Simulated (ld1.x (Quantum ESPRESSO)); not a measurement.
# Pt: what ld1.x (Quantum ESPRESSO) 7.5 does with a changed input

Command:

```bash
ld1.x < Pt.in > Pt.out
```

Input:

```
&input
   title='Pt', zed=78., rel=1, dft='PBE', iswitch=3,
   config='[Xe] 4f14 5d8 6s0 6p0',
   nld=3, rlderiv=2.40, eminld=-8.0, emaxld=5.0, deld=0.04
 /
 &inputp
   pseudotype=3, zval=7.5, lpaw=.true., tm=.true., lloc=-1, rcloc=1.05,
   nlcc=.true., new_core_ps=.true.,
   which_augfun='BESSEL', rmatch_augfun=0.95,
   file_pseudopw='Pt.UPF', file_wfcaegen='ae.wfc', file_wfcncgen='nc.wfc', file_beta='beta', file_chi='chi', file_wfcusgen='us.wfc'
 /
6
6S  1  0   0.00   0.00  1.30  1.80  0.0
6S  1  0   0.00  -0.35  1.30  1.80  0.0
5P  2  1   6.00   0.00  1.70  2.20  0.0
6P  3  1   0.00   0.00  1.70  2.20  0.0
5D  3  2   8.00   0.00  1.00  1.35  0.0
5D  3  2   0.00  -0.15  1.00  1.35  0.0
 &test
   configts(1)='5p6 5d8 6s0 6p0'
 /
```

This is an input that runs to its end, with one change: valence charge typed as zval=7.5. The unchanged file is no sound one. The ghost test of this file was not conclusive. Its overlap operator is not positive definite in a basis up to 400 Ry (lowest eigenvalue s -0.09), so the file is unfit for use: the generalised eigenproblem breaks down once the basis is large enough, and its test numbers describe a broken file.

Q: How does the run end?

A: The program refuses the input: "ld1_readin: supplied (  7.50) and calculated ( 16.00) valence charge do not match".

```
Program LD1 v.7.5

 %%%%%%%%%%%%%%%%%%%%%%%%%%%%%%%%%%%%%%%%%%%%%%%%%%%%%%%%%%%%%%%%%%%%%%%%%%%%%%
     Error in routine ld1_readin (1):
     supplied (  7.50) and calculated ( 16.00) valence charge do not match
 %%%%%%%%%%%%%%%%%%%%%%%%%%%%%%%%%%%%%%%%%%%%%%%%%%%%%%%%%%%%%%%%%%%%%%%%%%%%%%

     stopping ...
```
